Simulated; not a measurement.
The numbers below are computed, except where a source is named.
Species: neutral lawrencium. Configuration: [Rn] 5f14 7s2 7p1.

Level of theory: Dirac Kohn-Sham, PBEsol, spin-unpolarised, spherical densities, finite nucleus; open shells are shared between the two j in proportion to 2j + 1; Fermi nuclear charge, rms radius 5.95 fm (estimated from 0.836 A^(1/3) + 0.57 fm) (a radial shooting solver on a logarithmic mesh with Libxc functionals).

Energy parts (hartree):
| part | energy |
|---|---|
| total | -37717.7719 |
| kinetic | 49631.4050 |
| electron-nucleus | -100584.6410 |
| Hartree | 13821.0087 |
| exchange-correlation | -585.5446 |

Orbitals (lengths in bohr, moments of r in powers of bohr; r(max) is where P^2 peaks):
orbital      occ.  eigenvalue (hartree)    r(max)
1s1/2           2             -5630.241  0.006499
2s1/2           2             -1099.980   0.04046
2p1/2           2             -1067.097   0.02772
2p3/2           4             -816.2263   0.03820
3s1/2           2             -287.2952    0.1152
3p1/2           2             -271.7293    0.1056
3p3/2           4             -212.2508    0.1262
3d3/2           4             -187.7704   0.09607
3d5/2           6             -176.6184    0.1013
4s1/2           2             -77.81784    0.2551
4p1/2           2             -70.45867    0.2498
4p3/2           4             -54.09650    0.2883
4d3/2           4             -42.51138    0.2746
4d5/2           6             -39.66003    0.2851
4f5/2           6             -24.38954    0.2364
4f7/2           8             -23.58353    0.2408
5s1/2           2             -18.26066    0.5155
5p1/2           2             -15.14945    0.5242
5p3/2           4             -10.79329    0.5998
5d3/2           4              -6.24708    0.6308
5d5/2           6              -5.60975    0.6540
6s1/2           2              -2.67210     1.074
6p1/2           2              -1.72174     1.156
6p3/2           4              -1.04198     1.379
5f5/2           6              -0.56887    0.7562
5f7/2           8              -0.47128    0.7728
7s1/2           2              -0.23994     2.838
6d3/2           0              -0.12734     1.941
7p1/2    0.333333              -0.10078     3.609
6d5/2           0              -0.09818     2.101
7p3/2    0.666667              -0.06056     4.483

The highest occupied level is 7p3/2 at -1.648 eV. The configuration is held as typed, so some empty levels lie below it. Summed over all electrons, <r^2> = 103.1 bohr^2, which gives a Langevin (diamagnetic) susceptibility term of -81.6 x 10^-6 cm^3/mol.

Run on one thread of a shared host, so times are rough (Arm Neoverse V2): 0.23 s of CPU time, 0.23 s wall, 16 iterations on 2440 mesh points.
